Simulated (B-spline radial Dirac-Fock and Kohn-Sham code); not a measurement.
3d5/2 emission of Lr³⁺

System: lawrencium as Lr³⁺ in the configuration 1s2 2s2 2p6 3s2 3p6 3d10 4s2 4p6 4d10 4f14 5s2 5p6 5d10 5f14 6s2 6p6.

Method: one-electron (LDA, Dirac) transition rates at Dirac-Fock energies. Computed with a radial finite-basis atomic code.

```csv
line,multipole,energy (eV),width (meV),share (%)
Mζ1,E1,3353.5,8.60,2.43
Mα2,E1,4199.4,14.9,4.20
Mα1,E1,4220.8,291,82.3
M5-O3,E1,4566.6,2.16,0.610
M5-P3,E1,4854.9,0.334,0.0944
M5-O6,E1,4867.4,1.79,0.505
M5-O7,E1,4870.0,34.6,9.79
```

The listed lines hold 100.0 % of the radiative rate. The radiative width is 0.354 eV in the length form and 0.355 eV in the velocity form; the two differ because the transition energies are not eigenvalue differences of the potential that gave the orbitals.
